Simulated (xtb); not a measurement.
xtb input (GFN1-xTB):

```bash
xtb mol.xyz --gfn 1 --sp --chrg 0 --uhf 0
```
mol.xyz:
```
3

Si    -0.01646950     0.01731768     0.93641135
Cl     1.06105131     1.22723111    -0.38986665
Cl    -1.04748819    -1.24149273    -0.38129564
```

End of the output:

```
         :::::::::::::::::::::::::::::::::::::::::::::::::::::
         ::                     SUMMARY                     ::
         :::::::::::::::::::::::::::::::::::::::::::::::::::::
         :: total energy             -10.434247930651 Eh    ::
         :: gradient norm              0.020675216120 Eh/a0 ::
         :: HOMO-LUMO gap              3.447908566493 eV    ::
         ::.................................................::
         :: SCC energy               -10.449606105117 Eh    ::
         :: -> electrostatic           0.007107829075 Eh    ::
         :: repulsion energy           0.016521135140 Eh    ::
         :: dispersion energy         -0.001162960675 Eh    ::
         :: halogen bond corr.         0.000000000000 Eh    ::
         :: add. restraining           0.000000000000 Eh    ::
         :: total charge               0.000000000000 e     ::
         :::::::::::::::::::::::::::::::::::::::::::::::::::::

           -------------------------------------------------
          |                Property Printout                |
           -------------------------------------------------

    * Orbital Energies and Occupations

         #    Occupation            Energy/Eh            Energy/eV
      -------------------------------------------------------------
         1        2.0000           -0.8896240             -24.2079
         2        2.0000           -0.8872872             -24.1443
         3        2.0000           -0.5569306             -15.1549
         4        2.0000           -0.4801359             -13.0652
         5        2.0000           -0.4781402             -13.0109
         6        2.0000           -0.4702041             -12.7949
         7        2.0000           -0.4617118             -12.5638
         8        2.0000           -0.4453325             -12.1181
         9        2.0000           -0.3836503             -10.4397 (HOMO)
        10                         -0.2569420              -6.9917 (LUMO)
        11                         -0.1794158              -4.8822
        12                         -0.1646330              -4.4799
        13                         -0.0418273              -1.1382
        14                         -0.0401211              -1.0918
        15                         -0.0328223              -0.8931
        16                         -0.0234011              -0.6368
        17                         -0.0203899              -0.5548
Note: The following floating-point exceptions are signalling: IEEE_DENORMAL
normal termination of xtb
        18                         -0.0181108              -0.4928
        19                         -0.0163299              -0.4444
        20                         -0.0152324              -0.4145
       ...                                ...                  ...
        27                          0.7660589              20.8455
      -------------------------------------------------------------
                  HL-Gap            0.1267083 Eh            3.4479 eV
             Fermi-level           -0.3202962 Eh           -8.7157 eV

  Mulliken/CM5 charges         n(s)   n(p)   n(d)
     1Si    0.37551  0.29792   1.735  1.261  0.628
     2Cl   -0.18775 -0.14896   1.900  5.287  0.001
     3Cl   -0.18775 -0.14896   1.900  5.287  0.001

Wiberg/Mayer (AO) data.
largest (>0.10) Wiberg bond orders for each atom

 ---------------------------------------------------------------------------
     #   Z sym  total        # sym  WBO       # sym  WBO       # sym  WBO
 ---------------------------------------------------------------------------
     1  14 Si   2.725 --     3 Cl   1.363     2 Cl   1.363
     2  17 Cl   1.382 --     1 Si   1.363
     3  17 Cl   1.382 --     1 Si   1.363
 ---------------------------------------------------------------------------

Topologies differ in total number of bonds
Writing topology from bond orders to xtbtopo.mol

 dipole moment from electron density (au)
     X       Y       Z
  -0.0176   0.0185   1.0024  total (Debye):    2.549

           -------------------------------------------------
          | TOTAL ENERGY              -10.434247930651 Eh   |
          | GRADIENT NORM               0.020675216120 Eh/α |
          | HOMO-LUMO GAP               3.447908566493 eV   |
           -------------------------------------------------

------------------------------------------------------------------------
------------------------------------------------------------------------
 total:
 SCF:
```
